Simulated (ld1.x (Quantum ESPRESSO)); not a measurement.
Pseudopotential generation for chlorine: ultrasoft, PW91, non-relativistic.

```
Element                 : Cl
Generator               : ld1.x (Quantum ESPRESSO) 7.5
Type                    : ultrasoft
Functional              : PW91
Relativity              : non-relativistic
Frozen core             : [Ne]
Valence charge          : 7
Reference configuration : 3s1 3p6
Partial waves           : 3s (bound): rcut 0.90, rcutus 1.20 bohr; 3s channel at 0.05 Ry: rcut 0.90, rcutus 1.20 bohr; 3p (bound): rcut 0.80, rcutus 1.05 bohr; 3p channel at 4.7 Ry: rcut 0.80, rcutus 1.05 bohr
Local potential         : all-electron potential smoothed inside 1.05 bohr (lloc = -1)
Core correction         : none
Augmentation charge     : PSQ, radius 0.75 bohr
```

All-electron outer shells of the reference configuration (PW91, non-relativistic, ld1.x):

```tsv
shell	level (eV)	outermost node (bohr)	outermost maximum (bohr)
2p	-193.09	–	0.30
3s	-21.22	0.56	1.29
3p	-9.19	0.53	1.43
```

Task: Does this generation succeed?

Result: No. ld1.x (Quantum ESPRESSO) 7.5 stopped with "chargeps: negative rho": the spherical valence density built from the smooth waves and the augmentation charge turned negative at some radius.

Cost: the calculation behind this lasted 0.08 s of wall time on one thread (processor not recorded).
